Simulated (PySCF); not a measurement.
## Two-component Hartree-Fock for Am⁵⁰⁺ (americium, charge +50)

Start: [Kr] 4d9; 4d3/2 filled at m_j = -3/2, -1/2, +1/2, +3/2; 4d5/2 filled at m_j = -3/2, -1/2, +1/2, +3/2, +5/2. Calculated with PySCF 2.14 in an uncontracted even-tempered set (16 s from 7.4 bohr⁻², ratio 2.8; 14 p from 9.6 bohr⁻², ratio 2.8; 9 d from 9.6 bohr⁻², ratio 2.8; 3 f from 42 bohr⁻², ratio 3): generalised Hartree-Fock with the X2C-1e Hamiltonian and a Gaussian nucleus; one run each with spin-orbit coupling (SO) switched off, then screened by Boettger's factors.

```csv
spinor shell,electrons,"ε, spin-free (eV)","ε, screened SO (eV)",weight of nominal j (screened SO),"rms radius, screened SO (bohr)"
1s1/2,2,-128247.2,-128150.3,1.000,0.0145
2s1/2,2,-26447.9,-26416.9,1.000,0.0590
2p1/2,2,-22229.7,-25566.1,1.000,0.0492
2p3/2,4,-22229.7,-21072.3,1.000,0.0592
3s1/2,2,-8619.5,-8609.2,1.000,0.149
3p1/2,2,-7434.2,-8226.3,1.000,0.142
3p3/2,4,-7434.2,-7149.3,1.000,0.161
3d3/2,4,-6439.4,-6565.8,1.000,0.139
3d5/2,6,-6439.4,-6348.9,1.000,0.144
4s1/2,2,-3801.0,-3797.4,1.000,0.309
4p1/2,2,-3368.4,-3625.9,1.000,0.307
4p3/2,4,-3368.4,-3273.8,1.000,0.343
4d3/2,4,-2978.8,-3018.8,0.999,0.324
4d5/2,5,-2978.8,-2949.7,0.999,0.333
```

```
   quantity     spin-free   screened SO
E (hartree)  -28622.97434  -28730.10924
        M_J           5/2           5/2
       ⟨J²⟩         8.750         8.750
       ⟨L²⟩         6.000         6.273
       ⟨S²⟩         0.750         1.023
```

Each row is a mean over spinors that exchange with the open shell spreads.

Breit and QED terms are absent; they matter most for the inner s and p1/2 levels.

Densities and radii are taken from the X2C orbitals without a picture-change correction, which distorts them close to the nucleus.

Without spin-orbit coupling the j labels of p, d and f shells carry no meaning; the spin-free column gives the mean over the occupied spinors of each nl shell.
